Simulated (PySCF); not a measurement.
PySCF input for CH3AlCl, SMILES [CH3][Al+][Cl], charge +1, PBE/def2-TZVPD. Geometry: B3LYP-D3(BJ)/def2-TZVP. The spin state was assumed, not searched. The isomer is the one that the SMILES or the coordinates give; other isomers of the formula were not compared.

```python
import numpy as np
from pyscf import gto, scf, dft, lo
from pyscf.data import radii
from pyscf.prop.polarizability import rks as pol

mol = gto.M(
    atom='''
    Al   -0.00000000   -0.00000000   -0.41086903
    C     0.00000000   -0.00000000   -2.32178237
    H    -0.89330787   -0.51575154   -2.68001072
    H     0.89330788   -0.51575154   -2.68001072
    H     0.00000000    1.03150310   -2.68001072
    Cl    0.00000000    0.00000000    1.60658963
    ''',
    basis='def2-TZVPD',
    charge=1,
    spin=0,
    symmetry=True,
    max_memory=1600,
    verbose=4,
)
mf = dft.RKS(mol, xc='pbe').density_fit(auxbasis='def2-universal-jkfit')
mf.grids.level = 3
mf.conv_tol = 1e-10
mf.max_cycle = 100
mf.kernel()
mf.analyze()

dm = mf.make_rdm1()
dma, dmb = (dm[0], dm[1]) if dm.ndim == 3 else (dm / 2, dm / 2)
S, Zs, sl = mol.intor('int1e_ovlp'), mol.atom_charges(), mol.aoslice_by_atom()[:, 2:]
def atom_sum(d, blocks=sl):
    return np.array([d[p0:p1].sum() for p0, p1 in blocks])
pop = {'Mulliken': (atom_sum(np.diag(dma @ S)), atom_sum(np.diag(dmb @ S)))}
for name, c in (('lowdin', lo.orth_ao(mol, 'lowdin', pre_orth_ao=None)), ('meta_lowdin', lo.orth_ao(mol, 'meta_lowdin'))):
    c = S @ c
    pop[name] = (atom_sum(np.diag(c.T @ dma @ c)), atom_sum(np.diag(c.T @ dmb @ c)))
orbo = mf.mo_coeff[:, mf.mo_occ > 0]
c = S @ lo.vec_lowdin(lo.iao.iao(mol, orbo), S)
ref = lo.iao.reference_mol(mol).aoslice_by_atom()[:, 2:]
pop['IAO'] = (atom_sum(np.diag(c.T @ dma @ c), ref), atom_sum(np.diag(c.T @ dmb @ c), ref))
for name, (a, b) in pop.items():
    print(name, 'charges', (Zs - a - b).round(4), 'spin', (a - b).round(4))
PS, RS = (dma + dmb) @ S, (dma - dmb) @ S
mayer = np.array([[(PS[a:b, c:d] * PS[c:d, a:b].T + RS[a:b, c:d] * RS[c:d, a:b].T).sum() for c, d in sl] for a, b in sl])
c = S @ lo.orth_ao(mol, 'lowdin', pre_orth_ao=None)
wa, wb = c.T @ dma @ c, c.T @ dmb @ c
wiberg = np.array([[2 * (wa[a:b, e:f]**2 + wb[a:b, e:f]**2).sum() for e, f in sl] for a, b in sl])
for i in range(mol.natm):
    for j in range(i):
        if max(mayer[i, j], wiberg[i, j]) > 0.1:
            print(f'bond order {mol.atom_symbol(j)}{j + 1}-{mol.atom_symbol(i)}{i + 1}: Mayer {mayer[i, j]:.3f}, Wiberg (Lowdin) {wiberg[i, j]:.3f}')
# multipoles about the centre of nuclear charge
Zn = np.array([gto.charge(mol.atom_pure_symbol(i)) for i in range(mol.natm)])
O = Zn @ mol.atom_coords() / Zn.sum()
R = mol.atom_coords() - O
with mol.with_common_orig(O):
    r, rr = mol.intor('int1e_r'), mol.intor('int1e_rr').reshape(3, 3, mol.nao, mol.nao)
dip = (Zs @ R - np.einsum('xij,ij->x', r, dma + dmb)) * 2.541746473
q2 = np.einsum('a,ax,ay->xy', Zs, R, R) - np.einsum('xyij,ij->xy', rr, dma + dmb)
quad = (1.5 * q2 - 0.5 * np.trace(q2) * np.eye(3)) * 1.3450342
print('dipole / D', dip.round(4), 'traceless quadrupole (Buckingham) / D A', quad.round(4))
# charges fitted to the electrostatic potential on shells of 1.4 to 2.0 van der Waals radii
rv = radii.VDW[Zn]
leb = dft.LebedevGrid.MakeAngularGrid(50)[:, :3]
pts = np.vstack([p for s in (1.4, 1.6, 1.8, 2.0) for i in range(mol.natm) for p in [mol.atom_coord(i) + s * rv[i] * leb]
                 for p in [p[(np.linalg.norm(p[:, None] - mol.atom_coords(), axis=2) >= s * rv - 1e-6).all(1)]]])
A = 1 / np.linalg.norm(pts[:, None] - mol.atom_coords(), axis=2)
V = A @ Zs - np.hstack([np.einsum('gij,ij->g', mol.intor('int1e_grids', grids=p), dma + dmb) for p in np.array_split(pts, 40)])
n = mol.natm
esp = np.linalg.solve(np.block([[A.T @ A, np.ones((n, 1))], [np.ones((1, n)), np.zeros((1, 1))]]), np.r_[A.T @ V, mol.charge])[:n]
print('ESP charges', esp.round(4))
p = pol.Polarizability(mf)
p.max_cycle_cphf = 60
try:
    alpha = p.polarizability()
except RuntimeError as err:
    print('polarisability failed:', err)
```

It prints:

```
[...]
MO #55 (A' #38), energy= 0.1455996500504 occ= 0
MO #56 (A' #39), energy= 0.177318749479784 occ= 0
MO #57 (A" #18), energy= 0.181980334565628 occ= 0
MO #58 (A' #40), energy= 0.181980671562648 occ= 0
MO #59 (A' #41), energy= 0.20989934103709 occ= 0
MO #60 (A' #42), energy= 0.221045974136666 occ= 0
MO #61 (A" #19), energy= 0.221046994707955 occ= 0
MO #62 (A' #43), energy= 0.249247142245633 occ= 0
MO #63 (A" #20), energy= 0.289704438947529 occ= 0
MO #64 (A' #44), energy= 0.289704456840418 occ= 0
MO #65 (A' #45), energy= 0.327788480285229 occ= 0
MO #66 (A' #46), energy= 0.341935255146314 occ= 0
MO #67 (A' #47), energy= 0.353810152335077 occ= 0
MO #68 (A" #21), energy= 0.35381155604048 occ= 0
MO #69 (A' #48), energy= 0.372101083197284 occ= 0
MO #70 (A" #22), energy= 0.372101318130886 occ= 0
MO #71 (A' #49), energy= 0.391560170075964 occ= 0
MO #72 (A" #23), energy= 0.391560395083783 occ= 0
MO #73 (A" #24), energy= 0.432570334332084 occ= 0
MO #74 (A' #50), energy= 0.432570474891562 occ= 0
MO #75 (A' #51), energy= 0.443987842767108 occ= 0
MO #76 (A' #52), energy= 0.478241278908552 occ= 0
MO #77 (A' #53), energy= 0.507312491325175 occ= 0
MO #78 (A' #54), energy= 0.507569042557973 occ= 0
MO #79 (A" #25), energy= 0.507569411783117 occ= 0
MO #80 (A" #26), energy= 0.50849684206222 occ= 0
MO #81 (A' #55), energy= 0.528447576488956 occ= 0
MO #82 (A" #27), energy= 0.528448159771266 occ= 0
MO #83 (A' #56), energy= 0.560628856713755 occ= 0
MO #84 (A' #57), energy= 0.595283092928305 occ= 0
MO #85 (A" #28), energy= 0.633055650781387 occ= 0
MO #86 (A' #58), energy= 0.633055698926706 occ= 0
MO #87 (A' #59), energy= 0.656946324530734 occ= 0
MO #88 (A" #29), energy= 0.656946696209966 occ= 0
MO #89 (A' #60), energy= 0.689232028884074 occ= 0
MO #90 (A" #30), energy= 0.689233332001777 occ= 0
MO #91 (A' #61), energy= 0.755926550295911 occ= 0
MO #92 (A' #62), energy= 0.83472977179656 occ= 0
MO #93 (A" #31), energy= 0.834730453926893 occ= 0
MO #94 (A' #63), energy= 0.887718635194151 occ= 0
MO #95 (A' #64), energy= 1.01812744308151 occ= 0
MO #96 (A' #65), energy= 1.04573375939007 occ= 0
MO #97 (A" #32), energy= 1.04573454390069 occ= 0
MO #98 (A' #66), energy= 1.10830489342424 occ= 0
MO #99 (A" #33), energy= 1.33169502708549 occ= 0
MO #100 (A" #34), energy= 1.48834048569214 occ= 0
MO #101 (A' #67), energy= 1.48834108342433 occ= 0
MO #102 (A' #68), energy= 1.51764842381107 occ= 0
MO #103 (A" #35), energy= 1.64725221992216 occ= 0
MO #104 (A' #69), energy= 1.64725321511346 occ= 0
MO #105 (A" #36), energy= 1.67450941763687 occ= 0
MO #106 (A' #70), energy= 1.67450946847698 occ= 0
MO #107 (A' #71), energy= 1.68331251525534 occ= 0
MO #108 (A" #37), energy= 1.71156176602207 occ= 0
MO #109 (A' #72), energy= 1.71156192954751 occ= 0
MO #110 (A' #73), energy= 1.78577516832671 occ= 0
MO #111 (A" #38), energy= 1.79010698314994 occ= 0
MO #112 (A' #74), energy= 1.7913599478188 occ= 0
MO #113 (A" #39), energy= 1.81321129991795 occ= 0
MO #114 (A' #75), energy= 1.81321169863195 occ= 0
MO #115 (A' #76), energy= 1.86251840370876 occ= 0
MO #116 (A" #40), energy= 1.8625186052298 occ= 0
MO #117 (A' #77), energy= 1.87307568560061 occ= 0
MO #118 (A" #41), energy= 2.06032013568505 occ= 0
MO #119 (A' #78), energy= 2.06032019474203 occ= 0
MO #120 (A' #79), energy= 2.07230703640257 occ= 0
MO #121 (A' #80), energy= 2.08903125304888 occ= 0
MO #122 (A" #42), energy= 2.08903144570884 occ= 0
MO #123 (A' #81), energy= 2.16291803772883 occ= 0
MO #124 (A' #82), energy= 2.18756911181096 occ= 0
MO #125 (A" #43), energy= 2.18757191152447 occ= 0
MO #126 (A' #83), energy= 2.39225342540012 occ= 0
MO #127 (A" #44), energy= 2.392253851416 occ= 0
MO #128 (A' #84), energy= 2.46438517493869 occ= 0
MO #129 (A" #45), energy= 2.46438668355775 occ= 0
MO #130 (A' #85), energy= 2.49740131827625 occ= 0
MO #131 (A' #86), energy= 2.61525047224102 occ= 0
MO #132 (A' #87), energy= 2.88678348622555 occ= 0
MO #133 (A" #46), energy= 2.88678696633991 occ= 0
MO #134 (A' #88), energy= 2.97614234254959 occ= 0
MO #135 (A' #89), energy= 3.05387095436546 occ= 0
MO #136 (A" #47), energy= 3.05387135728149 occ= 0
MO #137 (A" #48), energy= 3.07060724804755 occ= 0
MO #138 (A' #90), energy= 3.1502498904204 occ= 0
MO #139 (A" #49), energy= 3.32918839526861 occ= 0
MO #140 (A' #91), energy= 3.32918920901901 occ= 0
MO #141 (A' #92), energy= 3.39531221355117 occ= 0
MO #142 (A' #93), energy= 4.03188053062951 occ= 0
MO #143 (A" #50), energy= 4.03188108139264 occ= 0
MO #144 (A' #94), energy= 4.24997905989493 occ= 0
MO #145 (A' #95), energy= 7.24429177592113 occ= 0
MO #146 (A' #96), energy= 8.94478474403236 occ= 0
MO #147 (A" #51), energy= 8.94478485403713 occ= 0
MO #148 (A' #97), energy= 9.66012302106162 occ= 0
MO #149 (A' #98), energy= 10.4535091969328 occ= 0
MO #150 (A" #52), energy= 10.4535092034651 occ= 0
MO #151 (A' #99), energy= 10.9572034511138 occ= 0
MO #152 (A' #100), energy= 21.8356933232196 occ= 0
MO #153 (A' #101), energy= 25.1110834189889 occ= 0
 ** Mulliken pop on meta-lowdin orthogonal AOs  **
 ** Mulliken pop  **
pop of  0 Al 1s           1.99997
pop of  0 Al 2s           1.99930
pop of  0 Al 3s           0.87419
pop of  0 Al 4s           0.01159
pop of  0 Al 5s           0.00027
pop of  0 Al 6s           0.00067
pop of  0 Al 2px          1.99970
pop of  0 Al 2py          1.99970
pop of  0 Al 2pz          1.99976
pop of  0 Al 3px          0.20327
pop of  0 Al 3py          0.20327
pop of  0 Al 3pz          0.55630
pop of  0 Al 4px          0.00503
pop of  0 Al 4py          0.00503
pop of  0 Al 4pz          0.01312
pop of  0 Al 5px          0.00097
pop of  0 Al 5py          0.00097
pop of  0 Al 5pz          0.00048
pop of  0 Al 6px          0.00008
pop of  0 Al 6py          0.00008
pop of  0 Al 6pz          0.00070
pop of  0 Al 3dxy         0.00005
pop of  0 Al 3dyz         0.00612
pop of  0 Al 3dz^2        0.00416
pop of  0 Al 3dxz         0.00612
pop of  0 Al 3dx2-y2      0.00005
pop of  0 Al 4dxy         0.00000
pop of  0 Al 4dyz         0.00061
pop of  0 Al 4dz^2        0.00103
pop of  0 Al 4dxz         0.00061
pop of  0 Al 4dx2-y2      0.00000
pop of  0 Al 5dxy         0.00000
pop of  0 Al 5dyz         0.00296
pop of  0 Al 5dz^2        0.00091
pop of  0 Al 5dxz         0.00296
pop of  0 Al 5dx2-y2      0.00000
pop of  0 Al 4f-3         0.00001
pop of  0 Al 4f-2         0.00005
pop of  0 Al 4f-1         0.00183
pop of  0 Al 4f+0         0.00154
pop of  0 Al 4f+1         0.00183
pop of  0 Al 4f+2         0.00005
pop of  0 Al 4f+3         0.00000
pop of  1 C 1s            1.99985
pop of  1 C 2s            1.08565
pop of  1 C 3s            0.00142
pop of  1 C 4s            0.00242
pop of  1 C 5s            0.00044
pop of  1 C 6s            0.00034
pop of  1 C 2px           1.17449
pop of  1 C 2py           1.17449
pop of  1 C 2pz           1.14629
pop of  1 C 3px           0.00127
pop of  1 C 3py           0.00127
pop of  1 C 3pz           0.00151
pop of  1 C 4px           0.00022
pop of  1 C 4py           0.00022
pop of  1 C 4pz           0.00027
pop of  1 C 3dxy          0.00122
pop of  1 C 3dyz          0.00029
pop of  1 C 3dz^2         0.00198
pop of  1 C 3dxz          0.00029
pop of  1 C 3dx2-y2       0.00122
pop of  1 C 4dxy          0.00014
pop of  1 C 4dyz          0.00109
pop of  1 C 4dz^2         0.00035
pop of  1 C 4dxz          0.00109
pop of  1 C 4dx2-y2       0.00014
pop of  1 C 5dxy          0.00014
pop of  1 C 5dyz          0.00008
pop of  1 C 5dz^2         0.00005
pop of  1 C 5dxz          0.00008
pop of  1 C 5dx2-y2       0.00014
pop of  1 C 4f-3          0.00113
pop of  1 C 4f-2          0.00003
pop of  1 C 4f-1          0.00001
pop of  1 C 4f+0          0.00100
pop of  1 C 4f+1          0.00001
pop of  1 C 4f+2          0.00003
pop of  1 C 4f+3          0.00000
pop of  2 H 1s            0.79271
pop of  2 H 2s            0.00378
pop of  2 H 3s            0.00304
pop of  2 H 2px           0.00060
pop of  2 H 2py           0.00028
pop of  2 H 2pz           0.00057
pop of  2 H 3px           0.00044
pop of  2 H 3py           0.00057
pop of  2 H 3pz           0.00052
pop of  3 H 1s            0.79271
pop of  3 H 2s            0.00378
pop of  3 H 3s            0.00304
pop of  3 H 2px           0.00060
pop of  3 H 2py           0.00028
pop of  3 H 2pz           0.00057
pop of  3 H 3px           0.00044
pop of  3 H 3py           0.00057
pop of  3 H 3pz           0.00052
pop of  4 H 1s            0.79271
pop of  4 H 2s            0.00378
pop of  4 H 3s            0.00304
pop of  4 H 2px           0.00012
pop of  4 H 2py           0.00076
pop of  4 H 2pz           0.00057
pop of  4 H 3px           0.00063
pop of  4 H 3py           0.00037
pop of  4 H 3pz           0.00052
pop of  5 Cl 1s           1.99999
pop of  5 Cl 2s           1.99963
pop of  5 Cl 3s           1.81330
pop of  5 Cl 4s           0.00166
pop of  5 Cl 5s           0.00100
pop of  5 Cl 6s           0.00035
pop of  5 Cl 2px          1.99989
pop of  5 Cl 2py          1.99989
pop of  5 Cl 2pz          1.99987
pop of  5 Cl 3px          1.82433
pop of  5 Cl 3py          1.82433
pop of  5 Cl 3pz          1.57849
pop of  5 Cl 4px          0.00154
pop of  5 Cl 4py          0.00154
pop of  5 Cl 4pz          0.00344
pop of  5 Cl 5px          0.00064
pop of  5 Cl 5py          0.00064
pop of  5 Cl 5pz          0.00054
pop of  5 Cl 6px          0.00049
pop of  5 Cl 6py          0.00049
pop of  5 Cl 6pz          0.00015
pop of  5 Cl 7px          0.00008
pop of  5 Cl 7py          0.00008
pop of  5 Cl 7pz          0.00012
pop of  5 Cl 3dxy         0.00000
pop of  5 Cl 3dyz         0.00709
pop of  5 Cl 3dz^2        0.01393
pop of  5 Cl 3dxz         0.00709
pop of  5 Cl 3dx2-y2      0.00000
pop of  5 Cl 4dxy         0.00000
pop of  5 Cl 4dyz         0.00099
pop of  5 Cl 4dz^2        0.00186
pop of  5 Cl 4dxz         0.00099
pop of  5 Cl 4dx2-y2      0.00000
pop of  5 Cl 5dxy         0.00000
pop of  5 Cl 5dyz         0.00001
pop of  5 Cl 5dz^2        0.00018
pop of  5 Cl 5dxz         0.00001
pop of  5 Cl 5dx2-y2      0.00000
pop of  5 Cl 4f-3         0.00000
pop of  5 Cl 4f-2         0.00000
pop of  5 Cl 4f-1         0.00042
pop of  5 Cl 4f+0         0.00100
pop of  5 Cl 4f+1         0.00042
pop of  5 Cl 4f+2         0.00000
pop of  5 Cl 4f+3         0.00000
 [note: PySCF takes these on meta-Lowdin orbitals]
 ** Mulliken atomic charges  **
charge of    0Al =      1.09465
charge of    1C =     -0.60066
charge of    2H =      0.19750
charge of    3H =      0.19749
charge of    4H =      0.19750
charge of    5Cl =     -0.08647

WARN: System has nonzero charge 1; the dipole moment is origin-dependent.
Location of origin: [0. 0. 0.]

Dipole moment(X, Y, Z, Debye): -0.00000,  0.00000, -3.74709
Mulliken charges [ 0.5863 -0.473   0.2408  0.2408  0.2408  0.1644] spin [0. 0. 0. 0. 0. 0.]
lowdin charges [ 0.5662 -0.1384  0.0388  0.0388  0.0388  0.4558] spin [0. 0. 0. 0. 0. 0.]
meta_lowdin charges [ 1.0946 -0.6007  0.1975  0.1975  0.1975 -0.0865] spin [0. 0. 0. 0. 0. 0.]
IAO charges [ 1.2322 -0.7827  0.2279  0.2279  0.2279 -0.1333] spin [0. 0. 0. 0. 0. 0.]
bond order Al1-C2: Mayer 0.923, Wiberg (Lowdin) 1.102
bond order Al1-H3: Mayer 0.113, Wiberg (Lowdin) 0.189
bond order C2-H3: Mayer 0.926, Wiberg (Lowdin) 0.949
bond order Al1-H4: Mayer 0.113, Wiberg (Lowdin) 0.189
bond order C2-H4: Mayer 0.926, Wiberg (Lowdin) 0.949
bond order H3-H4: Mayer 0.051, Wiberg (Lowdin) 0.126
bond order Al1-H5: Mayer 0.113, Wiberg (Lowdin) 0.189
bond order C2-H5: Mayer 0.926, Wiberg (Lowdin) 0.949
bond order H3-H5: Mayer 0.051, Wiberg (Lowdin) 0.126
bond order H4-H5: Mayer 0.051, Wiberg (Lowdin) 0.126
bond order Al1-Cl6: Mayer 1.530, Wiberg (Lowdin) 2.351
bond order C2-Cl6: Mayer 0.034, Wiberg (Lowdin) 0.190
dipole / D [-0.      0.     -3.7471] traceless quadrupole (Buckingham) / D A [[-4.1192  0.      0.    ]
 [ 0.     -4.1192 -0.    ]
 [ 0.     -0.      8.2384]]
ESP charges [ 0.8629 -0.3981  0.1741  0.1741  0.1752  0.0118]
Isotropic polarizability 46.8083314931
Polarizability anisotropy 29.9067113318
```

The run converged.

Cost: about 21 core-seconds (a rough figure).
